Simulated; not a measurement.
Values are calculated unless marked as measured or tabulated.
Species: neutral fermium. Configuration: [Rn] 5f12 7s2. Code: a radial shooting solver on a logarithmic mesh with Libxc functionals. Model: scalar-relativistic Kohn-Sham, BLYP, spin-polarised, spherical densities, point nucleus; open shells are filled with parallel spins first (spin-orbit coupling, left out, can overturn this in heavy ions).

X-ray form factor f0, the Fourier transform of the density (f0(0) = 100):

sin(theta)/lambda (1/angstrom),f0 (electrons)
0.05,98.486
0.1,94.829
0.15,90.307
0.2,85.496
0.25,80.638
0.3,75.923
0.4,67.428
0.5,60.402
0.6,54.635
0.8,45.736
1,39.163
1.25,32.914
1.5,27.889
2,20.255

The calculation behind this needed 0.47 s of wall time on one thread (processor not recorded).
